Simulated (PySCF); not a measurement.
A survey of ¹⁵N NMR shifts

PySCF 2.14.0 with density-fitted response routines calculation with shielding tensors at PBE0/pcSseg-1 (GIAO) and GFN2-xTB structure; relativity neglected, in vacuum, one conformer, equivalent nuclei averaged.

Shieldings were converted by a linear fit to measured shifts: ¹⁵N: δ = -148.07 − 0.921σ (rms 6.3 ppm, 71 shifts vs CH3NO2, solution or neat liquid). A few per cent of atoms miss by over 2 rms, more outside the fitted compound classes.

(1) Give the ¹⁵N shifts of `Cc1ccccc1-n1ccnn1`, `c1cc(C2CC2)n2nncc2c1`, `c1cc2cnnn2cc1C1CC1`, `C=NCO[Si@H]([SiH3])C#N`.

(2) Order these by ¹⁵N shift, lowest first.
A. CC#C/C(F)=C(\C#N)C=O
B. O=C=Nc1ccc(F)cc1
C. C=C(C)/C(F)=C/C(N)=O

## Answers

(1) 
```csv
compound,environment,δ (ppm)
[CH3:1][c:2]1[cH:3][cH:4][cH:5][cH:6][c:7]1-[n:8]1[cH:9][cH:10][n:11][n:12]1,N12: pyridine-type nitrogen of an azole,-24.7
[CH3:1][c:2]1[cH:3][cH:4][cH:5][cH:6][c:7]1-[n:8]1[cH:9][cH:10][n:11][n:12]1,N11: pyridine-type nitrogen of an azole,-36.1
[CH3:1][c:2]1[cH:3][cH:4][cH:5][cH:6][c:7]1-[n:8]1[cH:9][cH:10][n:11][n:12]1,N8: pyrrole-type ring nitrogen,-135.5
[cH:1]1[cH:2][c:3]([CH:4]2[CH2:5][CH2:6]2)[n:7]2[n:8][n:9][cH:10][c:11]2[cH:12]1,N9: pyridine-type nitrogen of an azole,-32.6
[cH:1]1[cH:2][c:3]([CH:4]2[CH2:5][CH2:6]2)[n:7]2[n:8][n:9][cH:10][c:11]2[cH:12]1,N8: pyridine-type nitrogen of an azole,-61.9
[cH:1]1[cH:2][c:3]([CH:4]2[CH2:5][CH2:6]2)[n:7]2[n:8][n:9][cH:10][c:11]2[cH:12]1,N7: pyrrole-type ring nitrogen,-131.1
[cH:1]1[cH:2][c:3]2[cH:4][n:5][n:6][n:7]2[cH:8][c:9]1[CH:10]1[CH2:11][CH2:12]1,N5: pyridine-type nitrogen of an azole,-31.5
[cH:1]1[cH:2][c:3]2[cH:4][n:5][n:6][n:7]2[cH:8][c:9]1[CH:10]1[CH2:11][CH2:12]1,N6: pyridine-type nitrogen of an azole,-54.3
[cH:1]1[cH:2][c:3]2[cH:4][n:5][n:6][n:7]2[cH:8][c:9]1[CH:10]1[CH2:11][CH2:12]1,N7: pyrrole-type ring nitrogen,-131.0
[CH2:1]=[N:2][CH2:3][O:4][Si@H:5]([SiH3:6])[C:7]#[N:8],N2: imine nitrogen,-31.3
[CH2:1]=[N:2][CH2:3][O:4][Si@H:5]([SiH3:6])[C:7]#[N:8],N8: nitrile nitrogen,-66.0
```

(2) B (-336.4 ppm, heterocumulene nitrogen), C (-287.7 ppm, amide-type nitrogen), A (-83.1 ppm, nitrile nitrogen).

Time and hardware: 7 timed runs behind this (PBE0/pcSseg-1 NMR shielding; inputs of 14 to 21 atoms) took 32 s to 5.7 min of wall time each (median 48 s), on one thread of various Arm Neoverse and Intel Xeon processors (where recorded). Some hosts were shared with other jobs, which can slow a run.
